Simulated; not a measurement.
All-electron atom: Pu0.375+ in [Rn] 5f6 7s1.625 (fractional occupations, a model configuration). Calculated with a radial shooting solver on a logarithmic mesh with Libxc functionals: Dirac Kohn-Sham, PBE, spin-unpolarised, spherical densities, finite nucleus; open shells fill j = l - 1/2 first; Fermi nuclear charge, rms radius 5.8948 fm.

Unscreened Slater integrals over Kohn-Sham orbitals (eV). Large and small components are both included. Empty in this configuration: 5f7/2.

integral           value
F0(5f5/2,5f5/2)   17.807
F2(5f5/2,5f5/2)   8.5405
F4(5f5/2,5f5/2)   5.4827
F0(5f5/2,7s1/2)   7.7391
G3(5f5/2,7s1/2)  0.54523
F0(5f5/2,6p3/2)   14.614
F2(5f5/2,6p3/2)   6.4575
G2(5f5/2,6p3/2)   4.4891
G4(5f5/2,6p3/2)   3.2435
F0(5f5/2,6p1/2)   16.166
G2(5f5/2,6p1/2)   5.8824
F0(5f5/2,5f7/2)   17.418
F2(5f5/2,5f7/2)   8.3142
F4(5f5/2,5f7/2)   5.3273
G2(5f5/2,5f7/2)   8.3039
G4(5f5/2,5f7/2)   5.3223
G6(5f5/2,5f7/2)   3.8731
F0(7s1/2,7s1/2)   6.1420
F0(7s1/2,6p3/2)   7.5479
G1(7s1/2,6p3/2)  0.87087
F0(7s1/2,6p1/2)   7.6700
G1(7s1/2,6p1/2)  0.47584
F0(7s1/2,5f7/2)   7.6999
G3(7s1/2,5f7/2)  0.60751
F0(6p3/2,6p3/2)   13.191
F2(6p3/2,6p3/2)   7.1749
F0(6p3/2,6p1/2)   14.109
G2(6p3/2,6p1/2)   7.1892
F0(6p3/2,5f7/2)   14.397
F2(6p3/2,5f7/2)   6.4447
G2(6p3/2,5f7/2)   4.6101
G4(6p3/2,5f7/2)   3.3081
F0(6p1/2,6p1/2)   15.334
F0(6p1/2,5f7/2)   15.883
G4(6p1/2,5f7/2)   4.1963
F0(5f7/2,5f7/2)   17.047
F2(5f7/2,5f7/2)   8.1071
F4(5f7/2,5f7/2)   5.1865
F6(5f7/2,5f7/2)   3.7713

Time and hardware: the calculation behind this took 0.22 s (wall time) on one thread (processor not recorded).
